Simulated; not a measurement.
Relaxation path of C2H11NSi2 (intended: SMILES C[SiH2]NC[SiH3]) (force-field geometry of the drawing). Calculation: PBE0/def2-TZVP, restricted.

SMILES: C[SiH2]NC[SiH3]
```xyz
16

C     -2.6453     0.9932     0.0531
Si    -1.1670    -0.0958     0.3855
N      0.0261     0.0964    -0.9515
C      1.1376    -0.8557    -0.8371
Si     2.4466    -0.3137     0.4083
H     -3.3824     0.8757     0.8737
H     -3.1120     0.6987    -0.9091
H     -2.3186     2.0519    -0.0025
H     -0.5600     0.3012     1.6639
H     -1.6073    -1.4968     0.4611
H      0.3913     1.0762    -0.9335
H      0.7722    -1.8742    -0.5814
H      1.6373    -0.9289    -1.8252
H      3.5773    -1.2521     0.3601
H      2.9193     1.0363     0.0681
H      1.8846    -0.3125     1.7664
```
Charge 0, spin multiplicity 1.

Energy above the end point at the optimiser's evaluations (trial steps that it rejected included):

(evaluation, kcal/mol): (1, 6.38); (3, 1.13); (5, 1.87); (8, 0.17); (10, 0.07); (12, 0.04); (14, 0.02); (16, 0.01); (18, 0.00); (21, 0.00); (23, 0.00); (25, 0.00)

Distances along the way (Å):

| evaluation | Si2–N3 | N3–H11 | Si2–H9 |
|---|---|---|---|
| 1 | 1.80 | 1.05 | 1.47 |
| 5 | 1.74 | 1.05 | 1.50 |
| 10 | 1.72 | 1.01 | 1.50 |
| 15 | 1.72 | 1.01 | 1.50 |
| 20 | 1.72 | 1.01 | 1.50 |
| 25 | 1.72 | 1.01 | 1.50 |

Outcome: the intended bonds are there; very flat minimum (lowest mode 15 cm⁻¹; its symmetry is not resolved) (C1). Another start of this set ends 0.63 kcal/mol lower at this level (same bonds; that end against this one: another conformation, Si–C–N–Si torsions 156° against 110°; C1).
